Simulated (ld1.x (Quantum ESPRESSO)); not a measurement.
## silicon: excitation energies, all-electron against ultrasoft

- Element: silicon
- Generator: ld1.x (Quantum ESPRESSO) 7.5
- Type: ultrasoft
- Functional: LDA (PZ)
- Relativity: non-relativistic
- Frozen core: [He]
- Valence charge: 12
- Reference configuration: 2s2 2p6 3s2 3p2
- Partial waves: 2s (bound): rcut 0.90, rcutus 1.10 bohr; 3s (bound): rcut 0.90, rcutus 1.10 bohr; 2p (bound): rcut 0.90, rcutus 1.05 bohr; 3p (bound): rcut 0.90, rcutus 1.05 bohr
- Local potential: all-electron potential smoothed inside 0.80 bohr (lloc = -1)
- Core correction: Bessel-smoothed model core, default radius (core density twice the valence density)
- Augmentation charge: PSQ, inside the norm-conserving radii

Energies are relative to the spin-unpolarised reference configuration 2s2 2p6 3s2 3p2; without spin polarisation the order of configurations can differ from experiment. Spin-polarised rows fill each open shell by Hund’s rule, majority spin first. Not all tests gave a result: 1 of 9 tests not solved or not reliable. Left out of the table: 2s2 2p5 3s2 3p2 (solver errors, printed error -1508 eV). The frozen-core shift is the all-electron ΔE with the core orbitals held at their reference shape minus the fully relaxed ΔE.

Its overlap operator is not positive definite in a basis up to 400 Ry (lowest eigenvalue s -0.15), so the file is unfit for use: the generalised eigenproblem breaks down once the basis is large enough, and its test numbers describe a broken file.

```json
{"valence configuration": "2s2 2p6 3s2 3p1", "charge": "+1", "ΔE all-electron (eV)": "7.840", "error AE − PS (meV)": "-4.1", "frozen-core shift (meV)": "0.0"}
{"valence configuration": "2s2 2p6 3s2 3p0", "charge": "+2", "ΔE all-electron (eV)": "23.966", "error AE − PS (meV)": "-37", "frozen-core shift (meV)": "0.0"}
{"valence configuration": "2s2 2p6 3s1 3p0", "charge": "+3", "ΔE all-electron (eV)": "58.040", "error AE − PS (meV)": "-2.9", "frozen-core shift (meV)": "0.0"}
{"valence configuration": "2s1 2p6 3s2 3p2", "charge": "+1", "ΔE all-electron (eV)": "151.610", "error AE − PS (meV)": "-784", "frozen-core shift (meV)": "+1.8"}
{"valence configuration": "2s2 2p6 3s0 3p4", "charge": "0", "ΔE all-electron (eV)": "13.662", "error AE − PS (meV)": "-136", "frozen-core shift (meV)": "0.0"}
{"valence configuration": "2s2 2p6 3s1 3p2", "charge": "+1", "ΔE all-electron (eV)": "15.189", "error AE − PS (meV)": "-18", "frozen-core shift (meV)": "0.0"}
{"valence configuration": "2s2 2p6 3s2 3p2 (spin-polarised)", "charge": "0", "ΔE all-electron (eV)": "-0.612", "error AE − PS (meV)": "+13", "frozen-core shift (meV)": "0.0"}
{"valence configuration": "2s2 2p6 3s2 3p1 (spin-polarised)", "charge": "+1", "ΔE all-electron (eV)": "7.635", "error AE − PS (meV)": "+1.9", "frozen-core shift (meV)": "0.0"}
```

The ghost test of this file was not conclusive.

Run time: the calculation behind this took 3.2 s on one thread (processor not recorded).
